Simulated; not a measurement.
`BB(C)C` + `CCNC` → `BN(C)CC` + `CBC` at 600 K and 1 bar (cleavage of the B–B bond).

Program: an electronic-structure code. Geometries: PBE0-D4/def2-TZVP. ΔE: electronic, gas phase. CCSD(T)/CBS adds triple-zeta CCSD(T) − MP2 to the extrapolated MP2 energy (def2 sets, frozen cores). Each species was taken in one conformer, which may not be the lowest.

```csv
species,CCSD(T)/CBS energy (Eh),H − E (kJ/mol),S (J/(mol·K))
`BB(C)C`,-130.47941,314.2,413.9
`CCNC`,-174.26710,371.8,385.5
`BN(C)CC`,-199.69839,415.3,424.0
`CBC`,-105.11307,269.5,357.3
```

H − E and S are ideal-gas, rigid-rotor, harmonic terms from PBE0-D4/def2-TZVP, for one conformer and one mirror image of each species. 1 Eh = 2625.50 kJ/mol, R = 8.31446 J/(mol·K).

By hand: ΔE, ΔH, ΔS and ΔG.

ΔE = (-199.69839) + (-105.11307) − (-130.47941) − (-174.26710) = -0.06495 Eh = -170.5 kJ/mol. Δ(H − E) = 415.3 + 269.5 − 314.2 − 371.8 = -1.2, so ΔH = -171.7 kJ/mol. ΔS = 424.0 + 357.3 − 413.9 − 385.5 = -18.1 J/(mol·K). ΔG = -171.7 − 600 × (-18.1)/1000 = -160.8 kJ/mol.

By hand: the equilibrium constant, and the temperature at which ΔG would vanish if ΔH and ΔS stayed fixed.

log₁₀ K = −ΔG/(RT ln 10) = 14.0. ΔG = 0 at ΔH/ΔS = 9486 K, far beyond where these terms or the molecules hold.

ΔH outweighs TΔS. A doubt of 5 kJ/mol in ΔE shifts log₁₀ K by 0.4 here. Other conformers and mirror images would add mixing entropy, several J/(mol·K) or more a flexible species. These are equilibria of isolated gas molecules and say nothing of rates. Largest T1 diagnostic: 0.012 (customary marks: 0.02 for closed shells, 0.045 for open ones).

Wall-clock times of runs on species here (10 to 15 atoms): PBE0-D4/def2-TZVP relaxation (4 runs), 15 to 60 s each; PBE0-D4/def2-TZVP vibrational analysis (4 runs), 88 s to 17 min each. They ran on 2 to 4 threads of Arm Neoverse V2 or Intel Xeon at 2.5 GHz (where recorded). Some hosts were shared with other jobs. The program was a development build.
